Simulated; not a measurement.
Correlation energies from several functionals, in hartree. Species: Cr [Ar] 3d5 4s1; Cd30+ [Ar]; Rn3+ [Hg] 6p3; F7+ [He]; Nb31+ [Ne]. Method: non-relativistic Kohn-Sham, exchange-only B88, spin-polarised, spherical densities, point nucleus; computed with a radial shooting solver on a logarithmic mesh with Libxc functionals. Every spin shell is full or empty, so the densities are truly spherical. Functionals are evaluated on that one density, not self-consistently.

functional        Cr     Cd30+     Rn3+        F7+     Nb31+
PW92         -1.9348   -2.0928  -8.8237   -0.19586   -1.2397
VWN5         -1.9445   -2.1009  -8.8596   -0.19684   -1.2441
PZ           -1.9248   -2.0967  -8.8304   -0.19562   -1.2436
PBEsol       -1.1334   -1.0244  -5.8109  -0.061559  -0.52729
PW91         -1.0713   -1.0127  -5.5760  -0.060572  -0.53230
AM05         -1.7730   -1.9151  -8.3289   -0.17072   -1.1237
OP (B88)    -0.96553  -0.92974  -4.4628  -0.075784  -0.50728
revTPSS     -0.99982  -0.88889  -5.2307  -0.050663  -0.44998
r2SCAN      -0.99925  -0.88111  -5.2407  -0.043821  -0.43529
B95          -1.1519   -1.2702  -6.4824  -0.072143  -0.67511

Time and hardware: 5 timed runs behind this needed 0.15 to 0.68 s of wall time each (median 0.27 s), on one thread (processor not recorded).
